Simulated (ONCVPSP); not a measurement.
**uranium, ONCV: configuration errors across variants**

| Quantity | Value |
| --- | --- |
| Element | U |
| Generator | ONCVPSP 4.0.1 |
| Type | optimised norm-conserving Vanderbilt (ONCV) |
| Functional | PBE |
| Relativity | scalar-relativistic |
| Frozen core | [Xe] 4f14 5d10 |
| Valence charge | 14 |
| Reference configuration | 5f3 6s2 6p6 6d1 7s2 |
| Partial waves | 6s+7s: rc 2.80 bohr, ncon 3, nbas 8, qcut 4.5 1/bohr, 2 projectors; 6p: rc 2.10 bohr, ncon 4, nbas 9, qcut 4.2 1/bohr, 2 projectors, debl 3.2 Ha; 6d: rc 4.00 bohr, ncon 3, nbas 8, qcut 4 1/bohr, 1 projector; 5f: rc 1.80 bohr, ncon 3, nbas 8, qcut 8.7 1/bohr, 2 projectors, debl 1.6 Ha |
| Local potential | polynomial inside 1.20 bohr (lpopt 3, dvloc0 0 Ha) |
| Core correction | none |

All-electron excitation energies from the reference (eV): (1) 5f3 6s2 6p6 6d1 7s1 6.706; (2) 5f3 6s2 6p6 6d1 7s0 18.754; (3) 5f3 6s2 6p5 6d1 7s2 27.589.

A true bound ghost makes a file unfit for plane-wave use even where its test errors are small: the radial tests pick states by their node count and pass the ghost by.

Errors AE − PS in meV (a dash: test not solved or not reliable):

```csv
change,(1),(2),(3),bound ghosts,GHOST(+) flags above zero
base,-4.3,-13,-41,s,"p, d"
f: qcut 5.2,-4.8,-16,-45,s,"p, d"
f: qcut 6.8,-4.5,-14,-41,s,"p, d"
f: qcut 7.9,-4.4,-13,-41,s,"p, d"
f: qcut 9.3,-4.3,-13,-41,s,"p, d"
f: qcut 10.1,-4.2,-13,-41,s,"p, d"
f: qcut 11.6,-4.2,-12,-41,s,"p, d"
```

Task: Give the same row for: f: qcut 12.5.

Result: -4.2, -12, -41; bound ghosts: s; GHOST(+) flags above zero: p, d.

Cost: 7 timed runs behind this took 5.3 to 5.5 s of wall time each (median 5.4 s), on one thread (processor not recorded).
